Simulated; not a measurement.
The cluster BiC8⁺. The state is a singlet with charge 1. Geometry PBE-D4/def2-SVP, basis def2-TZVP.

| atom | x (Å) | y (Å) | z (Å) |
| --- | --- | --- | --- |
| Bi1 | 0.208 | -0.361 | 3.431 |
| C2 | -0.943 | -0.866 | -1.131 |
| C3 | 0.721 | 0.298 | 1.381 |
| C4 | 0.818 | 1.332 | -0.989 |
| C5 | -0.826 | -1.190 | 0.081 |
| C6 | 1.024 | 0.979 | 0.210 |
| C7 | -0.269 | -0.698 | 1.269 |
| C8 | -0.014 | 0.736 | -1.881 |
| C9 | -0.719 | -0.230 | -2.371 |

```
run  HOMO (eV)  LUMO (eV)
  A     -10.12      -9.07
  B     -10.65      -8.78
  C     -10.29      -9.03
  D      -9.99      -8.89
  E     -11.05      -8.45
```

In the def2 sets Bi takes a core potential; there is no spin–orbit coupling. Another isomer (singlet) lies 0.80 eV lower at PBE0-D4/def2-TZVP; other spin states weren't run for this one.

Task: The runs used BLYP, PBE, PBE0, r2SCAN, r2SCANh. Estimate which is which.

Result: A PBE (0 % exact exchange); B r2SCANh (10 % exact exchange); C r2SCAN (0 % exact exchange); D BLYP (0 % exact exchange); E PBE0 (25 % exact exchange). Exact exchange lowers occupied and raises empty levels; among semilocal functionals meta-GGAs tend to open the gap a little, and such runs are hard to tell apart. The gap grows from 1.05 eV (PBE) to 2.61 eV (PBE0). The restricted singlet is unstable towards broken spin symmetry in Hartree–Fock (as tested in another run); at PBE-D4/def2-TZVP, r2SCANh-D4/def2-TZVP, r2SCAN-D4/def2-TZVP, BLYP-D4/def2-TZVP and others this wasn't settled.

Wall time of the runs with 9 atoms in the input: BLYP-D4/def2-TZVP single point, 4 s; PBE-D4/def2-TZVP single point, 4.6 s; r2SCAN-D4/def2-TZVP single point, 7.5 s; PBE0-D4/def2-TZVP single point, 8.5 s; r2SCANh-D4/def2-TZVP single point, 10 s. They ran on 4 threads of Arm Neoverse V2. This isn't a like-for-like benchmark. The hosts were shared with other jobs. The program was a development build.
